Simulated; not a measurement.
Consider the redistribution: `O[CH2][Al]([F])[Cl]` + `COB(N)O` → `O[CH2][Al]([OH])[Cl]` + `COB(N)F`.

Isolated molecules relaxed with PBE0-D4/def2-TZVP; ΔE leaves out vibrations. CCSD(T)/CBS is the MP2 limit (def2-TZVPP, def2-QZVPP) plus CCSD(T) − MP2 in def2-TZVPP, frozen cores. This one scheme is used for every species. Functionals use def2-TZVPP. B3LYP here is the variant with VWN-RPA as its local correlation; programs differ in this. Each species was taken in one conformer, which may not be the lowest.

`O[CH2][Al]([F])[Cl]`:

```xyz
8

O    -1.060   -0.934    0.909
C    -0.643    0.347    0.450
Al    1.040    0.282   -0.554
F     2.023    1.581   -0.766
Cl    1.588   -1.530   -1.439
H    -1.014   -1.561    0.183
H    -1.436    0.849   -0.124
H    -0.498    0.966    1.341
```

`COB(N)O`:

```xyz
11

C     1.080   -0.638    0.966
O     0.957    0.226   -0.134
B    -0.275    0.507   -0.676
N    -1.481   -0.033   -0.188
O    -0.321    1.360   -1.750
H     0.710   -1.643    0.732
H     2.137   -0.714    1.222
H     0.541   -0.257    1.841
H    -1.545   -0.662    0.589
H    -2.361    0.196   -0.612
H     0.558    1.660   -1.990
```

`O[CH2][Al]([OH])[Cl]`:

```xyz
9

O     0.744   -0.930    1.680
C    -0.361   -0.301    1.038
Al    0.067    0.336   -0.766
O    -0.797    1.557   -1.542
Cl    1.675   -0.622   -1.733
H     1.181   -1.514    1.055
H    -0.640    0.555    1.660
H    -1.246   -0.956    1.034
H    -0.625    1.876   -2.426
```

`COB(N)F`:

```xyz
10

C     0.747    0.302    1.487
O     0.702    0.084    0.093
B    -0.487   -0.128   -0.532
N    -0.539   -0.349   -1.914
F    -1.630   -0.127    0.177
H     1.788    0.484    1.757
H     0.385   -0.569    2.040
H     0.149    1.170    1.777
H     0.285   -0.359   -2.485
H    -1.401   -0.508   -2.401
```

```csv
level,ΔE (eV)
B3LYP,0.16
HF/def2-TZVPP,0.13
MP2/def2-TZVPP,0.19
CCSD/CBS(def2),0.20
```

Task: What does CCSD(T)/CBS give? (An estimate is asked.)

Result: Computed: +0.21 eV. The listed levels differ from it by -0.05, -0.08, -0.02, -0.01 eV.

Largest T1 diagnostic among the species: 0.011.

In def2-TZVPP, CCSD(T) changes the Hartree–Fock value by +0.05 eV (the triples alone add +0.01 eV) and MP2 changes it by +0.06 eV.

CCSD(T)/CBS has its own doubt, a few kJ/mol and more with outer-core shells, so smaller differences from it don't rank the levels.

Wall times of runs on species here (8 to 11 atoms): PBE0-D4/def2-TZVPP single point (4 runs), 2 to 4.7 s each on 2 to 4 threads; MP2/def2-QZVPP single point (3 runs), 15 to 27 s each on 2 to 4 threads; CCSD(T)/def2-QZVPP single point, 24 s on one NVIDIA H100 GPU, with 2 threads; PBE0-D4/def2-TZVP relaxation (4 runs), 15 to 80 s each on 2 to 4 threads, plus one NVIDIA H100 GPU for one of the runs; CCSD(T)/def2-TZVPP single point (4 runs), 6 s to 2.8 min each on 2 to 4 threads, plus one NVIDIA H100 GPU for one of the runs; PBE0-D4/def2-TZVP vibrational analysis (2 runs), 1.9 to 2.9 min each on 2 to 4 threads. They ran on various AMD EPYC, Arm Neoverse and Intel Xeon processors (where recorded). Some hosts and some GPUs were shared with other jobs. The program was a development build.
